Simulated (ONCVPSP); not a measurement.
# Configuration tests for At (ONCV)

```
Element                 : At (Z = 85)
Generator               : ONCVPSP 4.0.1
Type                    : optimised norm-conserving Vanderbilt (ONCV)
Functional              : PBE
Relativity              : scalar-relativistic
Frozen core             : [Kr] 4d10 4f14
Valence charge          : 25
Reference configuration : 5s2 5p6 5d10 6s2 6p4.75 (charge +0.25)
Partial waves           : 5s+6s: rc 1.35 bohr, ncon 4, nbas 8, qcut 10.1 1/bohr, 3 projectors, debl 0.4 Ha; 5p+6p: rc 1.45 bohr, ncon 4, nbas 8, qcut 10.4 1/bohr, 2 projectors; 5d: rc 1.35 bohr, ncon 3, nbas 8, qcut 9.6 1/bohr, local
Local potential         : the d channel
Core correction         : polynomial model core, fcfact 0.25
```

In the s channel the program set the typed energies aside and used -6.933, -0.786, 0.250 Ha.

Energies are relative to the spin-unpolarised reference configuration 5s2 5p6 5d10 6s2 6p4.75; without spin polarisation the order of configurations can differ from experiment.

(1) Give the all-electron excitation energy and the error of the potential for: 5s2 5p6 5d10 6s2 6p5; 5s2 5p6 5d10 6s2 6p4; 5s2 5p6 5d10 6s2 6p3; 5s2 5p6 5d10 6s1 6p6.

## Answers

(1)

```tsv
valence configuration	charge	ΔE all-electron (eV)	error AE − PS (meV)
5s2 5p6 5d10 6s2 6p5	0	-1.897	+0.8
5s2 5p6 5d10 6s2 6p4	+1	8.588	-3.8
5s2 5p6 5d10 6s2 6p3	+2	27.290	-13
5s2 5p6 5d10 6s1 6p6	0	10.968	-3.5
```

The ONCVPSP run behind this took 5.7 s (wall time) on one thread (processor not recorded).
